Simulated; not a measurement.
RuCp(CO)2(CN) (C8H5NO2Ru). Total charge 0; singlet. Geometry r2SCAN-D4/def2-SVP, basis def2-TZVP.

```json
{"run": "A", "HOMO (eV)": "-9.90", "LUMO (eV)": "1.98"}
{"run": "B", "HOMO (eV)": "-6.37", "LUMO (eV)": "-2.32"}
{"run": "C", "HOMO (eV)": "-6.17", "LUMO (eV)": "-2.47"}
{"run": "D", "HOMO (eV)": "-9.89", "LUMO (eV)": "0.75"}
{"run": "E", "HOMO (eV)": "-7.34", "LUMO (eV)": "-1.48"}
```

In the def2 sets Ru takes a core potential; there is no spin–orbit coupling. LC-ωPBE has ω = 0.4 bohr⁻¹.

The runs used HF, LC-ωPBE, PBE, PBE0, r2SCAN. Estimate which is which.

A HF (100 % exact exchange); B r2SCAN (0 % exact exchange); C PBE (0 % exact exchange); D LC-ωPBE (range-separated); E PBE0 (25 % exact exchange). Exact exchange lowers occupied and raises empty levels; among semilocal functionals meta-GGAs tend to open the gap a little, and such runs are hard to tell apart. The gap grows from 3.70 eV (PBE) to 11.88 eV (HF).

Time and hardware: 5 timed runs behind this (inputs of 17 atoms) took 12 to 18 s of wall time each (median 14 s), on 4 threads of Intel Xeon at 2.6 GHz. The hosts were shared with other jobs. The program was a development build.
